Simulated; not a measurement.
Results of a calculation; reference values are marked as such.
All-electron atom: Hf LXXII in 1s1. Code: a radial shooting solver on a logarithmic mesh with Libxc functionals. Model: Dirac Kohn-Sham, PBE, spin-unpolarised, spherical densities, finite nucleus; Fermi nuclear charge, rms radius 5.347 fm.

Normalised radial functions P(r) = r R(r) (large component), r in bohr:

r	1s1/2
0.0008699	1.4856
0.001013	1.6738
0.00117	1.8710
0.001362	2.1005
0.001572	2.3387
0.001831	2.6129
0.002131	2.9102
0.002461	3.2124
0.002865	3.5513
0.003309	3.8881
0.003852	4.2553
0.004485	4.6273
0.005179	4.9754
0.006029	5.3263
0.006963	5.6292
0.008106	5.9005
0.009437	6.1019
0.0109	6.2088
0.01269	6.2127
0.01465	6.0969
0.01706	5.8365
0.01986	5.4311
0.02293	4.9213
0.0267	4.2732
0.03083	3.5887
0.0359	2.8393
0.04179	2.1164
0.04826	1.5030
0.05618	0.9685
0.06489	0.5861
0.07554	0.3105

1s1/2: eigenvalue -75532 eV, 0 radial nodes, <r> = 0.0188 bohr, 90 % of the charge inside 0.0341 bohr.

Cost: the calculation behind this took 0.02 s of wall time on one thread (processor not recorded).
